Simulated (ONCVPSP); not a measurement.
**What one change does to a pseudopotential (Fr, ONCV)**

ONCVPSP 4.0.1 input, shortened (lines: element, Z, core and valence counts, functional; n l f; lmax; l rc ep ncon nbas qcut; lloc lpopt rc5 dvloc0; l nproj debl; icmod fcfact rcfact), BLYP, scalar-relativistic:

```
  Fr 87.00   13    3  -106131      upf
    1    0    2.00
    2    0    2.00
    2    1    6.00
    3    0    2.00
    3    1    6.00
    3    2   10.00
    4    0    2.00
    4    1    6.00
    4    2   10.00
    4    3   14.00
    5    0    2.00
    5    1    6.00
    5    2   10.00
    6    0    2.00
    6    1    6.00
    7    0    0.75
    3
    0    3.00    0.00    4    8    4.80
    1    3.55    0.00    3    7    3.30
    2    3.75    0.32    4    7    2.60
    3    2.95    0.19    4    7    3.80
    4    2    2.80    0.00
    0    2    3.20
    1    2    0.50
    2    2    3.20
    3    2    2.00
    3    1.75    1.45
```

In the d channel the program set the typed energies aside and used 0.050, 3.250 Ha.

Change: core correction Teter function, fcfact 1.75, rcfact 0.96.

Cutoffs: the cutoffs (Ha) at which the residual kinetic energy of the hardest occupied pseudo-wave falls to 1 and 0.1 mHa per electron; they do not see the model core or the augmentation charge, which bear on the density cutoff. Errors are all-electron minus pseudo energies relative to the spin-unpolarised reference configuration.

Question: What does the change do?

Answer: The potential gets neither clearly harder nor softer (6.5 Ha and 8.0 Ha → 6.5 Ha and 8.0 Ha); the errors of the 4 common tests hardly move; neither file shows a bound ghost. A model core, the more so a compact one, raises the density cutoff, which this test does not measure.

| quantity | base | changed |
| --- | --- | --- |
| cutoff, loose | 6.5 Ha | 6.5 Ha |
| cutoff, tight | 8.0 Ha | 8.0 Ha |
| bound ghosts | none | none |
| GHOST(+) flags under 300 eV | d at 85.0 eV | d at 85.0 eV |
| error for 6s2 6p6 7s1, meV [ΔE -0.64 eV] | 0.0 | +0.1 |
| error for 6s2 6p6 7s0, meV [ΔE 3.41 eV] | -0.3 | 0.0 |
| error for 6s2 6p6 7s0.5, meV [ΔE 0.88 eV] | -0.1 | -0.1 |
| error for 6s1 6p6 7s1, meV [ΔE 32.48 eV] | -91 | -78 |
| s: phases at 3.04 bohr within 0.05 rad from the reference energy up to (Ha; the scan ends near 5) | 3.1 | 3.1 |
| p: phases at 3.59 bohr within 0.05 rad from the reference energy up to (Ha; the scan ends near 5) | 2.0 | 2.0 |
| d: phases at 3.82 bohr within 0.05 rad from the reference energy up to (Ha; the scan ends near 5) | 0.3 | 0.3 |
| f: phases at 3.00 bohr within 0.05 rad from the reference energy up to (Ha; the scan ends near 5) | 0.9 | 0.9 |
| rms error of d²Exc/dni dnj with the model core, mHa | 2.00 | 4.21 |

Base: The cutoffs count occupied waves only; projector 2 of the f channel, the hardest unoccupied one, needs 30 Ha at the loose tolerance. Changed file: The cutoffs count occupied waves only; projector 2 of the f channel, the hardest unoccupied one, needs 30 Ha at the loose tolerance.

Time and hardware: two timed runs behind this took 7.5 s of wall time each, on one thread (processor not recorded).
